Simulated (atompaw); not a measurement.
Reading a pseudo-wave (Np (Z = 93))

Columns: radius, all-electron u(r) and pseudo u(r) of the 7p shell (level -1.21 eV) of neptunium in the configuration [Xe] 4f14 5d10 5f4 6s2 6p6 6d1 7s2 7p0; LDA (PW92), scalar-relativistic, PAW (atompaw) scheme, atompaw 4.2.0.5.

```json
{"r (bohr)": "0.098", "all-electron": "0.0552", "pseudo": "-0.0059"}
{"r (bohr)": "0.196", "all-electron": "-0.0396", "pseudo": "-0.0232"}
{"r (bohr)": "0.294", "all-electron": "-0.0723", "pseudo": "-0.0505"}
{"r (bohr)": "0.392", "all-electron": "0.0102", "pseudo": "-0.0856"}
{"r (bohr)": "0.490", "all-electron": "0.0903", "pseudo": "-0.1260"}
{"r (bohr)": "0.588", "all-electron": "0.1175", "pseudo": "-0.1685"}
{"r (bohr)": "0.687", "all-electron": "0.0942", "pseudo": "-0.2103"}
{"r (bohr)": "0.785", "all-electron": "0.0414", "pseudo": "-0.2478"}
{"r (bohr)": "0.883", "all-electron": "-0.0216", "pseudo": "-0.2786"}
{"r (bohr)": "0.981", "all-electron": "-0.0813", "pseudo": "-0.3010"}
{"r (bohr)": "1.079", "all-electron": "-0.1303", "pseudo": "-0.3135"}
{"r (bohr)": "1.177", "all-electron": "-0.1656", "pseudo": "-0.3156"}
{"r (bohr)": "1.275", "all-electron": "-0.1867", "pseudo": "-0.3077"}
{"r (bohr)": "1.373", "all-electron": "-0.1948", "pseudo": "-0.2906"}
{"r (bohr)": "1.471", "all-electron": "-0.1916", "pseudo": "-0.2657"}
{"r (bohr)": "1.569", "all-electron": "-0.1792", "pseudo": "-0.2345"}
{"r (bohr)": "1.667", "all-electron": "-0.1594", "pseudo": "-0.1990"}
{"r (bohr)": "1.765", "all-electron": "-0.1341", "pseudo": "-0.1608"}
{"r (bohr)": "1.863", "all-electron": "-0.1049", "pseudo": "-0.1215"}
{"r (bohr)": "1.962", "all-electron": "-0.0726", "pseudo": "-0.0819"}
{"r (bohr)": "2.060", "all-electron": "-0.0390", "pseudo": "-0.0435"}
{"r (bohr)": "2.158", "all-electron": "-0.0046", "pseudo": "-0.0063"}
{"r (bohr)": "2.256", "all-electron": "0.0299", "pseudo": "0.0295"}
{"r (bohr)": "2.354", "all-electron": "0.0639", "pseudo": "0.0639"}
{"r (bohr)": "2.452", "all-electron": "0.0971", "pseudo": "0.0971"}
{"r (bohr)": "2.550", "all-electron": "0.1292", "pseudo": "0.1292"}
```

How many radial nodes do the two functions have?

The all-electron 7p function has n − l − 1 = 5 (the table is too coarse to show those close to the nucleus); the pseudo-wave has 1, since 1 lower shell of the same l stays in the valence.

Is the pseudo-wave norm-conserving?

No, it belongs to a PAW set: the norm inside the radius is not constrained, and the difference is carried by the augmentation charge.

Cost: the atompaw run behind this needed 26 s of wall time on one thread (processor not recorded).
